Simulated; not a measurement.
Input: A basis named .json is the Basis Set Exchange file of that set.

Input:
```yaml
crystal:
  periodic: [false, false, false]
  atoms:
    - {symbol: Si, position_ang: [-0.00999402, 0.00248223, 0.67729865]}
    - {symbol: Cl, position_ang: [1.09630832, 1.34039670, -0.26768776]}
    - {symbol: Cl, position_ang: [-1.08807796, -1.34244089, -0.29008759]}
basis:
  gaussian:
    orbitals: aug-cc-pV_D+d_Z.json
total_charge: 1
magnetization: {spin_polarized: true, initial_magnetization: 1}
correlation: {method: ccsd_t, electrons: outside_noble_gas}
output: {forces: true}
```

Which total energy does the run end on?

-1208.10130 Eh (CCSD(T)/aug-cc-pV(D+d)Z). The basis has 96 functions.
